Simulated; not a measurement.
Th24+, 66 electrons, occupied as [Kr] 4d10 4f14 5s2 5p4.

Method: scalar-relativistic Kohn-Sham, SOGGA, spin-polarised, spherical densities, finite nucleus; open shells are filled with parallel spins first (spin-orbit coupling, left out, can overturn this in heavy ions); Fermi nuclear charge, rms radius 5.7848 fm; computed with a radial shooting solver on a logarithmic mesh with Libxc functionals.

Energy parts (eV):
part                       energy
total                  -712971.18
kinetic                 830991.90
electron-nucleus      -1758948.74
Hartree                 226516.67
exchange-correlation    -11531.01

Orbitals (lengths in bohr, moments of r in powers of bohr; r(max) is where P^2 peaks):
[
 {"orbital": "1s up", "occ.": "1", "eigenvalue (eV)": "-110472.3", "<r^2>": "0.0002787", "<r^4>": "2.204e-07", "r(max)": "0.008456"},
 {"orbital": "1s down", "occ.": "1", "eigenvalue (eV)": "-110471.7", "<r^2>": "0.0002787", "<r^4>": "2.204e-07", "r(max)": "0.008456"},
 {"orbital": "2s up", "occ.": "1", "eigenvalue (eV)": "-20970.28", "<r^2>": "0.004174", "<r^4>": "0.00003047", "r(max)": "0.04997"},
 {"orbital": "2s down", "occ.": "1", "eigenvalue (eV)": "-20969.95", "<r^2>": "0.004174", "<r^4>": "0.00003047", "r(max)": "0.04997"},
 {"orbital": "2p up", "occ.": "3", "eigenvalue (eV)": "-17661.74", "<r^2>": "0.003688", "<r^4>": "0.00002712", "r(max)": "0.04243"},
 {"orbital": "2p down", "occ.": "3", "eigenvalue (eV)": "-17661.25", "<r^2>": "0.003688", "<r^4>": "0.00002712", "r(max)": "0.04243"},
 {"orbital": "3s up", "occ.": "1", "eigenvalue (eV)": "-5685.962", "<r^2>": "0.02670", "<r^4>": "0.001074", "r(max)": "0.1412"},
 {"orbital": "3s down", "occ.": "1", "eigenvalue (eV)": "-5685.571", "<r^2>": "0.02670", "<r^4>": "0.001074", "r(max)": "0.1412"},
 {"orbital": "3p up", "occ.": "3", "eigenvalue (eV)": "-4761.103", "<r^2>": "0.02837", "<r^4>": "0.001259", "r(max)": "0.1433"},
 {"orbital": "3p down", "occ.": "3", "eigenvalue (eV)": "-4760.670", "<r^2>": "0.02837", "<r^4>": "0.001258", "r(max)": "0.1433"},
 {"orbital": "3d up", "occ.": "5", "eigenvalue (eV)": "-3930.003", "<r^2>": "0.02356", "<r^4>": "0.0009670", "r(max)": "0.1170"},
 {"orbital": "3d down", "occ.": "5", "eigenvalue (eV)": "-3929.584", "<r^2>": "0.02356", "<r^4>": "0.0009669", "r(max)": "0.1170"},
 {"orbital": "4s up", "occ.": "1", "eigenvalue (eV)": "-1846.976", "<r^2>": "0.1230", "<r^4>": "0.02160", "r(max)": "0.3142"},
 {"orbital": "4s down", "occ.": "1", "eigenvalue (eV)": "-1846.305", "<r^2>": "0.1230", "<r^4>": "0.02158", "r(max)": "0.3142"},
 {"orbital": "4p up", "occ.": "3", "eigenvalue (eV)": "-1542.419", "<r^2>": "0.1422", "<r^4>": "0.02935", "r(max)": "0.3344"},
 {"orbital": "4p down", "occ.": "3", "eigenvalue (eV)": "-1541.686", "<r^2>": "0.1420", "<r^4>": "0.02927", "r(max)": "0.3344"},
 {"orbital": "4d up", "occ.": "5", "eigenvalue (eV)": "-1226.430", "<r^2>": "0.1541", "<r^4>": "0.03622", "r(max)": "0.3370"},
 {"orbital": "4d down", "occ.": "5", "eigenvalue (eV)": "-1225.583", "<r^2>": "0.1538", "<r^4>": "0.03604", "r(max)": "0.3370"},
 {"orbital": "4f up", "occ.": "7", "eigenvalue (eV)": "-888.7200", "<r^2>": "0.1513", "<r^4>": "0.03975", "r(max)": "0.2927"},
 {"orbital": "4f down", "occ.": "7", "eigenvalue (eV)": "-887.7817", "<r^2>": "0.1507", "<r^4>": "0.03934", "r(max)": "0.2926"},
 {"orbital": "5s up", "occ.": "1", "eigenvalue (eV)": "-803.4957", "<r^2>": "0.4779", "<r^4>": "0.3106", "r(max)": "0.6393"},
 {"orbital": "5s down", "occ.": "1", "eigenvalue (eV)": "-799.2868", "<r^2>": "0.4769", "<r^4>": "0.3098", "r(max)": "0.6380"},
 {"orbital": "5p up", "occ.": "3", "eigenvalue (eV)": "-698.1771", "<r^2>": "0.5665", "<r^4>": "0.4383", "r(max)": "0.6961"},
 {"orbital": "5p down", "occ.": "1", "eigenvalue (eV)": "-693.6914", "<r^2>": "0.5666", "<r^4>": "0.4391", "r(max)": "0.6951"},
 {"orbital": "5d up", "occ.": "0", "eigenvalue (eV)": "-580.2669", "<r^2>": "0.6769", "<r^4>": "0.6357", "r(max)": "0.7562"},
 {"orbital": "5d down", "occ.": "0", "eigenvalue (eV)": "-575.8661", "<r^2>": "0.6791", "<r^4>": "0.6407", "r(max)": "0.7557"},
 {"orbital": "5f up", "occ.": "0", "eigenvalue (eV)": "-458.0180", "<r^2>": "0.8317", "<r^4>": "0.9896", "r(max)": "0.8271"},
 {"orbital": "5f down", "occ.": "0", "eigenvalue (eV)": "-454.0318", "<r^2>": "0.8381", "<r^4>": "1.006", "r(max)": "0.8282"},
 {"orbital": "6s up", "occ.": "0", "eigenvalue (eV)": "-452.4861", "<r^2>": "1.383", "<r^4>": "2.529", "r(max)": "1.143"},
 {"orbital": "6s down", "occ.": "0", "eigenvalue (eV)": "-450.3139", "<r^2>": "1.389", "<r^4>": "2.550", "r(max)": "1.145"},
 {"orbital": "6p up", "occ.": "0", "eigenvalue (eV)": "-405.2956", "<r^2>": "1.615", "<r^4>": "3.457", "r(max)": "1.241"},
 {"orbital": "6p down", "occ.": "0", "eigenvalue (eV)": "-403.3486", "<r^2>": "1.623", "<r^4>": "3.489", "r(max)": "1.242"}
]

The highest occupied level is 5p down at -693.69 eV. The density falls to 0.001 e/bohr^3 at r = 1.57 bohr. Spin moment in Bohr magnetons: 2. The spin density at the nucleus is -48.41 e/bohr^3 (1s -18.13, 2s 5.12, 3s 5.86, 4s 1.07, 5s -42.34). Summed over all electrons, <r^2> = 8.463 bohr^2, which gives a Langevin (diamagnetic) susceptibility term of -6.7 x 10^-6 cm^3/mol. For comparison, the ionisation energy in NIST's Atomic Spectra Database is 720 eV (theoretical). In exact Kohn-Sham theory the highest level is minus the ionisation energy, but local and semilocal functionals leave it too shallow, through self-interaction and a potential that decays too fast; potentials with the right tail come closer.

Time and hardware: the calculation behind this took 0.23 s on one thread (processor not recorded).
